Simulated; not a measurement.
U IV, 89 electrons, occupied as [Rn] 5f3. Calculated with a radial shooting solver on a logarithmic mesh with Libxc functionals: Dirac Kohn-Sham, Wu-Cohen GGA, spin-unpolarised, spherical densities, point nucleus; open shells are shared between the two j in proportion to 2j + 1.

Spin-orbit splittings of the eigenvalues, e(l+1/2) - e(l-1/2), with zeta = 2 splitting/(2l+1) and mean radii in bohr:

\begin{tabular}{lrrrrr}
shell & occ. & splitting (eV) & zeta (eV) & <r> j=l-1/2 & <r> j=l+1/2 \\ \hline
2p & 6 & 3830 & 2553 & 0.04576 & 0.05599 \\
3p & 6 & 882.5 & 588.3 & 0.1382 & 0.1567 \\
3d & 10 & 178.9 & 71.57 & 0.1351 & 0.1405 \\
4p & 6 & 230.1 & 153.4 & 0.3183 & 0.3549 \\
4d & 10 & 42.28 & 16.91 & 0.3517 & 0.3626 \\
4f & 14 & 11.01 & 3.147 & 0.3521 & 0.3575 \\
5p & 6 & 54.47 & 36.31 & 0.6948 & 0.7741 \\
5d & 10 & 8.064 & 3.226 & 0.8683 & 0.8965 \\
5f & 3 & 0.8757 & 0.2502 & 1.399 & 1.433 \\
6p & 6 & 9.183 & 6.122 & 1.631 & 1.844 \\
\end{tabular}

Time and hardware: the calculation behind this took 0.2 s (wall time) on one thread (processor not recorded).
